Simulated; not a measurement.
A nudged elastic band was laid between two geometries of CH6BNO + H3N (14 atoms, charge 0, multiplicity 1).

All numbers below come from an electronic-structure code, RKS revPBE-D4/6-31G*.

```
movable images  : 7
climbing image  : yes
spring          : 5.0 eV/Å²
optimiser       : quadratic models (default)
start path      : through a guess of the saddle point
force threshold : 0.05 eV/Å
iteration limit : 60
end points      : relaxed
```

First end point:

```xyz
14
Properties=species:S:1:pos:R:3
B 0.456 0.166 -0.120
C 0.442 0.385 1.472
H -0.582 0.285 1.881
H 1.062 -0.376 1.986
H 0.822 1.375 1.783
N 0.988 1.186 -0.966
H 1.017 1.086 -1.978
H 1.362 2.063 -0.622
O -0.025 -0.978 -0.724
H -0.369 -1.623 -0.042
N -0.961 -2.771 1.250
H -0.665 -3.745 1.118
H -0.579 -2.472 2.155
H -1.981 -2.793 1.363
```

Last end point:

```xyz
14
Properties=species:S:1:pos:R:3
B 0.095 -0.859 -0.584
C -0.278 0.206 2.662
H -0.616 0.562 3.648
H 0.676 0.686 2.395
H -1.022 0.453 1.891
N 1.284 -0.095 -0.831
H 2.201 -0.528 -0.891
H 1.217 0.763 -1.370
O -1.125 -0.198 -0.794
H -1.873 -0.801 -0.636
N 0.153 -2.237 -0.150
H -0.627 -2.650 0.358
H 1.038 -2.627 0.170
H -0.133 -0.886 2.688
```

Problem. Which bonds break or form, and what moves?

Solution. Bonds broken: B1–C2, N11–H14. Bonds formed: B1–N11, C2–H14. CH6BNO + H3N becomes BH5N2O + CH4.

Problem. Give the energies along the band, and the barrier.

Solution. The run converged. The highest image is number 5 of 0 to 8, 2.19 eV above the first end and 2.63 eV above the last; the last end lies 0.44 eV below the first. The profile has 2 maxima (images 5, 7) with wells between them (image 6): this band takes more than one step, which may be the mechanism or a detour left from its start path. Neighbouring images differ by up to 2.6 eV, so the band resolves the path poorly. A vibrational analysis at the climbing image gives one clearly imaginary mode, 1257i cm⁻¹: a first-order saddle point. The orbitals stay closed-shell, which can raise the energy where a bond breaks towards radicals; this wasn't checked here.

```
image  path coordinate (Å)  energy (eV)  B1–C2 (Å)  N11–H14 (Å)  B1–N11 (Å)
    0                 0.00         0.00       1.61         1.03        3.54
    1                 2.11         0.06       1.61         1.03        3.54
    2                 4.22         0.19       1.60         1.03        3.29
    3                 6.34         0.27       1.59         1.03        3.02
    4                 8.45         0.44       1.62         1.03        1.86
    5                10.56         2.19       2.08         1.24        1.61
    6                13.76        -0.43       3.74         2.93        1.45
    7                16.97        -0.40       4.04         3.89        1.45
    8                20.17        -0.44       3.44         3.16        1.45
```

Problem. What is the geometry of the highest image?

Solution. 
```xyz
14
Properties=species:S:1:pos:R:3
B 0.031 -0.694 -0.030
C -0.311 0.220 1.811
H -1.195 0.029 2.454
H 0.548 0.451 2.472
H -0.531 1.148 1.255
N 1.215 -0.154 -0.684
H 1.078 0.770 -1.097
H 2.086 -0.155 -0.152
O -1.192 -0.574 -0.728
H -1.935 -0.610 -0.100
N 0.303 -2.104 0.703
H -0.390 -2.828 0.488
H 1.253 -2.481 0.627
H 0.029 -1.231 1.536
```

Run time: 5.2 min on 2 threads of Intel(R) Xeon(R) Platinum 8488C (Sapphire Rapids) (shared host), peak memory 0.16 GiB.
